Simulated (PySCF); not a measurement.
## Electron correlation in Bk⁸⁴⁺ (berkelium, charge +84)

[Ne] 3s2 3p1, 2P determinant. Calculation: PySCF 2.14, in an uncontracted even-tempered set (16 s from 31 bohr⁻², ratio 2.5; 13 p from 40 bohr⁻², ratio 2.5; 4 d from 150 bohr⁻², ratio 2.7; 4 f from 230 bohr⁻², ratio 2.7); the spin-free X2C one-electron Hamiltonian (Gaussian nucleus). Frozen: 1s2; 11 electrons correlated; the 18 highest virtual orbitals of each spin left out.

```
  level  correlation energy (mhartree)
   CCSD                        -544.74
    (T)                          -0.16
CCSD(T)                        -544.90
```

Diagnostics: T1 = 0.00011, D1 = 0.0005, largest double amplitude 0.015.

Spin-orbit coupling, absent here, splits the open shell strongly.

Cost of the coupled-cluster step: roughly 17 core-seconds, for 11 correlated electrons.

Iterations:

```
CC2 = 0
CCSD nocc = (np.int64(6), np.int64(5)), nmo = (84, 84)
frozen orbitals [[0, 85, 86, 87, 88, 89, 90, 91, 92, 93, 94, 95, 96, 97, 98, 99, 100, 101, 102], [0, 85, 86, 87, 88, 89, 90, 91, 92, 93, 94, 95, 96, 97, 98, 99, 100, 101, 102]]
max_cycle = 100
direct = 0
conv_tol = 1e-08
conv_tol_normt = 1e-06
diis_space = 8
diis_start_cycle = 0
Init t2, MP2 energy = -0.538603598859828
Init E_corr(UCCSD) = -0.538603598859829
cycle = 1  E_corr(UCCSD) = -0.544110140157903  dE = -0.0055065413  norm(t1,t2) = 0.00217634
cycle = 2  E_corr(UCCSD) = -0.544672586986721  dE = -0.000562446829  norm(t1,t2) = 0.00023003
cycle = 3  E_corr(UCCSD) = -0.544735379053826  dE = -6.27920671e-05  norm(t1,t2) = 2.53222e-05
cycle = 4  E_corr(UCCSD) = -0.544735256087218  dE = 1.22966608e-07  norm(t1,t2) = 3.43787e-07
cycle = 5  E_corr(UCCSD) = -0.544735256541338  dE = -4.54119964e-10  norm(t1,t2) = 5.54085e-09
UCCSD converged
E(UCCSD) = -21982.32975504605  E_corr = -0.5447352565413377
UCCSD(T) correction = -0.000161572743753096
```

At this charge the one-electron X2C treatment keeps the bare 1/r₁₂, with no two-electron picture change or Breit term. The effect here is smaller than on the frozen 1s shell; and a scalar Hamiltonian misses the large spin-orbit splitting of the p shells, which matters for ns² → np² pairs.
